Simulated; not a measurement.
Reactions of CH₆BGa, SMILES `C[BH][GaH2]`.

Isolated molecules relaxed with PBE0-D4/def2-TZVP; ΔE leaves out vibrations. CBS: MP2 limit from def2 TZ/QZ plus the TZ coupled-cluster correction, frozen cores. This one scheme is used for every species. Functionals use def2-TZVPP. Elements past krypton have def2 core potentials. For Ga, Sn outer-core shells are correlated without core-valence functions, which leaves a few kJ/mol of doubt a bond. Scalar relativity is left out up to krypton. One conformer a species, not always the lowest.

```json
{"reaction": "`C[BH][GaH2]` + `[OH][SnH]([OH])[Cl]` → `C[O][SnH]([OH])[Cl]` + `[BH2][GaH2]`", "HF/CBS(def2) (kJ/mol)": "91", "B2PLYP (kJ/mol)": "105", "CCSD/CBS(def2) (kJ/mol)": "105", "ωB97M-V (kJ/mol)": "107"}
{"reaction": "`C[BH][GaH2]` + CH₃SH → `C[S][GaH2]` + `BC`", "HF/CBS(def2) (kJ/mol)": "-121", "B2PLYP (kJ/mol)": "-117", "CCSD/CBS(def2) (kJ/mol)": "-114", "ωB97M-V (kJ/mol)": "-114"}
{"reaction": "`C[BH][GaH2]` + `[CH3][GaH][SiH3]` → `[SiH3][GaH2]` + `C[BH][GaH][CH3]`", "HF/CBS(def2) (kJ/mol)": "2", "B2PLYP (kJ/mol)": "3", "CCSD/CBS(def2) (kJ/mol)": "3", "ωB97M-V (kJ/mol)": "3"}
{"reaction": "`C[BH][GaH2]` + `[SiH3]S` → `CBS[SiH3]` + `[GaH3]`", "HF/CBS(def2) (kJ/mol)": "-109", "B2PLYP (kJ/mol)": "-109", "CCSD/CBS(def2) (kJ/mol)": "-103", "ωB97M-V (kJ/mol)": "-111"}
{"reaction": "`C[BH][GaH2]` + `C[SiH2]S[SiH3]` → `C[SiH2]S[SiH2][GaH2]` + `BC`", "HF/CBS(def2) (kJ/mol)": "-19", "B2PLYP (kJ/mol)": "-29", "CCSD/CBS(def2) (kJ/mol)": "-32", "ωB97M-V (kJ/mol)": "-34"}
{"reaction": "`C[BH][GaH2]` + `C[SiH2][AlH][CH2]O` → `C[BH][AlH][SiH2]C` + `O[CH2][GaH2]`", "HF/CBS(def2) (kJ/mol)": "26", "B2PLYP (kJ/mol)": "31", "CCSD/CBS(def2) (kJ/mol)": "30", "ωB97M-V (kJ/mol)": "33"}
{"reaction": "`C[BH][GaH2]` + `CS[SiH2]BCl` → `CB[SiH2]SC` + `Cl[BH][GaH2]`", "HF/CBS(def2) (kJ/mol)": "-9", "B2PLYP (kJ/mol)": "-5", "CCSD/CBS(def2) (kJ/mol)": "-4", "ωB97M-V (kJ/mol)": "-4"}
{"reaction": "`C[BH][GaH2]` + `[F][Ga]([SH])[Cl]` → `Cl[BH][GaH2]` + `[CH3][Ga]([F])[SH]`", "HF/CBS(def2) (kJ/mol)": "35", "B2PLYP (kJ/mol)": "18", "CCSD/CBS(def2) (kJ/mol)": "16", "ωB97M-V (kJ/mol)": "18"}
{"reaction": "`C[BH][GaH2]` + `F[SiH2][SiH2]Cl` → `CB[SiH2][SiH2]Cl` + `[F][GaH2]`", "HF/CBS(def2) (kJ/mol)": "21", "B2PLYP (kJ/mol)": "9", "CCSD/CBS(def2) (kJ/mol)": "17", "ωB97M-V (kJ/mol)": "8"}
{"reaction": "`C[BH][GaH2]` + `N=CO` → `O/C=[N]/[GaH2]` + `BC`", "HF/CBS(def2) (kJ/mol)": "-65", "B2PLYP (kJ/mol)": "-60", "CCSD/CBS(def2) (kJ/mol)": "-51", "ωB97M-V (kJ/mol)": "-52"}
```

(1) Give the CCSD(T)/CBS values in the same order. (An estimate is asked.)

Largest T1 diagnostic: 0.016, for `O/C=[N]/[GaH2]`.

Answers

(1) The program gave: 106, -115, 3, -106, -35, 31, -4, 13, 13, -52 kJ/mol.

Wall-clock times of runs on species here (4 to 15 atoms): PBE0-D4/def2-TZVPP single point (28 runs), 0.35 to 7.5 s each on 2 to 4 threads, plus one NVIDIA H100 GPU for one of the runs; wB97M-V/def2-TZVPP single point (28 runs), 1.1 to 21 s each on 2 to 4 threads, plus one NVIDIA H100 GPU for one of the runs; CCSD(T)/def2-TZVPP single point (28 runs), 1.4 s to 22 min each on 2 to 4 threads, plus one NVIDIA H100 GPU for 6 of the runs; PBE0-D4/def2-TZVP vibrational analysis (20 runs), 7.5 s to 4.3 min each on 2 to 4 threads, plus one NVIDIA H100 GPU for one of the runs. They ran on various AMD EPYC, Arm Neoverse and Intel Xeon processors (where recorded). Some hosts and some GPUs were shared with other jobs. The program was a development build.
